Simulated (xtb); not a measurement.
Relaxation of F5Si2 (intended: SMILES F[Si](F)[Si](F)(F)F; torsions set: F1-Si2-Si4-F5 = 0 deg). Method: GFN2-xTB as run in xtb.

```bash
xtb start.xyz --gfn 2 --chrg 0 --uhf 1 --ohess vtight --cycles 600 --iterations 500
```

```xyz
7

F      1.340508     1.387350    -1.499697
Si    -0.039904     0.594742    -1.286525
F     -1.008586     1.873044    -1.142523
Si     0.011368    -0.641121     0.598487
F      1.185579    -0.798746     1.661714
F     -1.230756    -0.275574     1.513346
F     -0.258139    -2.139852     0.155171
```

Output:

```
   -------------------------------------------------
          |                Calculation Setup                |
           -------------------------------------------------

          program call               : xtb start.xyz --gfn 2 --chrg 0 --uhf 1 --ohess vtight --cycles 600 --iterations 500
          coordinate file            : start.xyz


           -------------------------------------------------
          |                 G F N 2 - x T B                 |
           -------------------------------------------------

        Reference                      10.1021/acs.jctc.8b01176
      * Hamiltonian:
        H0-scaling (s, p, d)           1.850000    2.230000    2.230000
        zeta-weighting                 0.500000
      * Dispersion:
        s8                             2.700000
        a1                             0.520000
        a2                             5.000000
        s9                             5.000000
      * Repulsion:
        kExp                           1.500000    1.000000
        rExp                           1.000000
      * Coulomb:
        alpha                          2.000000
        third order                    shell-resolved
        anisotropic                    true
        a3                             3.000000
        a5                             4.000000
        cn-shift                       1.200000
        cn-exp                         4.000000
        max-rad                        5.000000


          ...................................................
          :                      SETUP                      :
          :.................................................:
          :  # basis functions                  40          :
          :  # atomic orbitals                  38          :
          :  # shells                           16          :
          :  # electrons                        43          :
          :  max. iterations                   500          :
          :  Hamiltonian                  GFN2-xTB          :
          :  restarted?                      false          :
          :  GBSA solvation                  false          :
          :  PC potential                    false          :
          :  electronic temp.          300.0000000     K    :
          :  accuracy                    1.0000000          :
          :  -> integral cutoff          0.2500000E+02      :
          :  -> integral neglect         0.1000000E-07      :
          :  -> SCF convergence          0.1000000E-05 Eh   :
          :  -> wf. convergence          0.1000000E-03 e    :
          :  Broyden damping             0.4000000          :
          :  net charge                          0          :
          :  unpaired electrons                  1          :
          ...................................................

 iter      E             dE          RMSdq      gap      omega  full diag
   1    -27.4067140 -0.274067E+02  0.886E+00    2.80       0.0  T
   2    -27.4437531 -0.370391E-01  0.589E+00    2.65       1.0  T
   3    -27.4391787  0.457433E-02  0.214E+00    2.93       1.0  T
   4    -27.4458541 -0.667542E-02  0.145E+00    2.72       1.0  T
   5    -27.4530964 -0.724224E-02  0.543E-01    2.83       1.0  T
   6    -27.4531551 -0.586846E-04  0.996E-02    2.82       1.0  T
   7    -27.4531532  0.186841E-05  0.642E-02    2.82       1.0  T
   8    -27.4531586 -0.541102E-05  0.319E-02    2.82       1.2  T
   9    -27.4531608 -0.215406E-05  0.156E-02    2.82       2.4  T
  10    -27.4531617 -0.947717E-06  0.166E-03    2.82      22.8  T
  11    -27.4531617  0.981828E-09  0.776E-04    2.82      48.7  T
  12    -27.4531617 -0.182806E-08  0.386E-04    2.82      97.9  T

   *** convergence criteria satisfied after 12 iterations ***

         #    Occupation            Energy/Eh            Energy/eV
      -------------------------------------------------------------
         1        2.0000           -0.9568102             -26.0361
       ...           ...                  ...                  ...
        16        2.0000           -0.5421260             -14.7520
        17        2.0000           -0.5403453             -14.7035
        18        2.0000           -0.5400081             -14.6944
        19        2.0000           -0.5394087             -14.6781
        20        2.0000           -0.5328327             -14.4991
        21        2.0000           -0.4890612             -13.3080
        22        1.0000           -0.3596684              -9.7871 (HOMO)
        23                         -0.2559110              -6.9637 (LUMO)
        24                         -0.2297526              -6.2519
        25                         -0.1704259              -4.6375
        26                         -0.1413207              -3.8455
        27                         -0.1125349              -3.0622
       ...                                ...                  ...
[...]

 ---------------------------------------------------------------------------
     #   Z sym  total        # sym  WBO       # sym  WBO       # sym  WBO
 ---------------------------------------------------------------------------
     1   9 F    1.250 --     2 Si   1.173
     2  14 Si   3.308 --     3 F    1.173     1 F    1.173     4 Si   0.878
     3   9 F    1.250 --     2 Si   1.173
     4  14 Si   4.340 --     5 F    1.155     6 F    1.120     7 F    1.120
                             2 Si   0.878
     5   9 F    1.282 --     4 Si   1.155
     6   9 F    1.218 --     4 Si   1.120
     7   9 F    1.218 --     4 Si   1.120
 ---------------------------------------------------------------------------

Topologies differ in total number of bonds
Writing topology from bond orders to xtbtopo.mol

molecular dipole:
                 x           y           z       tot (Debye)
 q only:       -0.404       0.099      -0.646
   full:       -0.251       0.067      -0.410       1.233
molecular quadrupole (traceless):
                xx          xy          yy          xz          yz          zz
 q only:        2.318      -0.572      -3.572       3.816       3.193       1.253
  q+dip:        2.804      -0.317      -3.710       4.007       3.819       0.906
   full:        2.506      -0.587      -3.319       3.331       3.531       0.813

           -------------------------------------------------
          |                Geometry Summary                 |
           -------------------------------------------------

      molecular mass/u    :      151.1630132
   center of mass at/Å    :       -0.0196511       0.0065634      -0.0333732
  moments of inertia/u·Å² :        0.1818634E+03   0.4406753E+03   0.4893510E+03
rotational constants/cm⁻¹ :        0.9269390E-01   0.3825409E-01   0.3444896E-01

 * 6 selected distances

     #   Z          #   Z                                           value/Å
     1   9 F        2  14 Si                                      1.6082496
     2  14 Si       3   9 F                                       1.6082238
     2  14 Si       4  14 Si                                      2.2513088 (max)
     4  14 Si       5   9 F                                       1.5917120
     4  14 Si       6   9 F                                       1.5854025 (min)
     4  14 Si       7   9 F                                       1.5854235

 * 2 distinct bonds (by element types)

   Z      Z             #   av. dist./Å        max./Å        min./Å
   9 F   14 Si          5     1.5958023     1.6082496     1.5854025
Molecule has the following symmetry elements: (sigma)
It seems to be the Cs point group
  14 Si  14 Si          1     2.2513088     2.2513088     2.2513088

           -------------------------------------------------
          |               Frequency Printout                |
           -------------------------------------------------
 projected vibrational frequencies (cm⁻¹)
eigval :       -0.00    -0.00     0.00     0.00     0.00     0.00
eigval :       29.13    97.99   105.66   155.21   173.11   222.61
eigval :      230.10   266.89   282.05   508.50   804.73   829.57
eigval :      878.23   907.18   919.99
 reduced masses (amu)
   1: 21.78   2: 21.90   3: 21.56   4: 20.35   5: 20.52   6: 21.16   7: 19.49   8: 19.58
   9: 19.97  10: 21.14  11: 20.27  12: 20.58  13: 20.83  14: 22.40  15: 22.60  16: 24.42
  17: 22.07  18: 22.96  19: 23.19  20: 23.53  21: 23.20
 IR intensities (km·mol⁻¹)
   1:  0.01   2:  0.07   3:  0.03   4:  0.07   5:  0.14   6:  0.08   7:  1.20   8:  7.31
   9:  7.41  10:  0.47  11:  4.47  12: 39.66  13: 17.78  14:  6.70  15:162.06  16: 17.07
  17:369.65  18:183.70  19: 20.91  20:276.33  21:288.72
 Raman intensities (Ä⁴*amu⁻¹)
   1:  0.00   2:  0.00   3:  0.00   4:  0.00   5:  0.00   6:  0.00   7:  0.00   8:  0.00
   9:  0.00  10:  0.00  11:  0.00  12:  0.00  13:  0.00  14:  0.00  15:  0.00  16:  0.00
  17:  0.00  18:  0.00  19:  0.00  20:  0.00  21:  0.00
 output can be read by thermo (or use thermo option).
 writing <g98.out> molden fake output.
 recommended (thermochemical) frequency scaling factor: 1.0
           -------------------------------------------------
          |             Thermodynamic Functions             |
           -------------------------------------------------

cs  symmetry found (for desy threshold:  0.10E+00) used in thermo

          ...................................................
          :                      SETUP                      :
          :.................................................:
          :  # frequencies                          15      :
          :  # imaginary freq.                       0      :
          :  linear?                             false      :
          :  only rotor calc.                    false      :
          :  symmetry                               cs      :
          :  rotational number                       1      :
          :  scaling factor                  1.0000000      :
          :  rotor cutoff                   50.0000000 cm⁻¹ :
          :  imag. cutoff                  -20.0000000 cm⁻¹ :
          :.................................................:

    mode    ω/cm⁻¹     T·S(HO)/kcal·mol⁻¹    T·S(FR)/kcal·mol⁻¹   T·S(vib)
   ------------------------------------------------------------------------
       1     29.13    -1.75544 ( 10.33%)    -1.21613 ( 89.67%)    -1.27185
       2     97.99    -1.04173 ( 93.65%)    -0.85710 (  6.35%)    -1.03001
       3    105.66    -0.99794 ( 95.22%)    -0.83477 (  4.78%)    -0.99015
       4    155.21    -0.77737 ( 98.93%)    -0.72089 (  1.07%)    -0.77677
       5    173.11    -0.71598 ( 99.31%)    -0.68856 (  0.69%)    -0.71579
       6    222.61    -0.57774 ( 99.75%)    -0.61408 (  0.25%)    -0.57783
       7    230.10    -0.55997 ( 99.78%)    -0.60428 (  0.22%)    -0.56007
       8    266.89    -0.48190 ( 99.88%)    -0.56035 (  0.12%)    -0.48199
       9    282.05    -0.45355 ( 99.90%)    -0.54399 (  0.10%)    -0.45364
   ------------------------------------------------------------------------

   temp. (K)  partition function   enthalpy   heat capacity  entropy
                                   cal/mol     cal/K/mol   cal/K/mol   J/K/mol
 298.15  VIB   845.                 3799.073     19.651     24.445
         ROT  0.478E+06              888.752      2.981     28.971
         INT  0.404E+09             4687.825     22.632     53.416
         TR   0.180E+28             1481.254      4.968     40.931
         TOT                        6169.0788    27.5997    94.3468   394.7472

       T/K    H(0)-H(T)+PV         H(T)/Eh          T*S/Eh         G(T)/Eh
   ------------------------------------------------------------------------
    298.15    0.983105E-02    0.244363E-01    0.448272E-01   -0.203910E-01
   ------------------------------------------------------------------------

         :::::::::::::::::::::::::::::::::::::::::::::::::::::
         ::                  THERMODYNAMIC                  ::
         :::::::::::::::::::::::::::::::::::::::::::::::::::::
         :: total free energy         -27.399125550258 Eh   ::
         ::.................................................::
         :: total energy              -27.378734587047 Eh   ::
         :: zero point energy           0.014605211830 Eh   ::
         :: G(RRHO) w/o ZPVE           -0.034996175041 Eh   ::
         :: G(RRHO) contrib.           -0.020390963211 Eh   ::
         :::::::::::::::::::::::::::::::::::::::::::::::::::::

optimized geometry written to: xtbopt.xyz


           -------------------------------------------------
          | TOTAL ENERGY              -27.378734587047 Eh   |
          | TOTAL ENTHALPY            -27.354298322343 Eh   |
          | TOTAL FREE ENERGY         -27.399125550258 Eh   |
          | GRADIENT NORM               0.000026445531 Eh/α |
          | HOMO-LUMO GAP               3.102456404723 eV   |
           -------------------------------------------------
```

Outcome: the intended bonds are there; minimum. This xTB method has no spin polarisation; the multiplicity only sets the occupations. Bonds are judged by distance (1.2 times the sum of covalent radii, 1.32 for bridging hydrogen, 1.5 where pieces are held stiffly; atoms across a flat four-ring of two O, N, S or halogen bridges, and doubly bridged s-block atoms, are not joined).
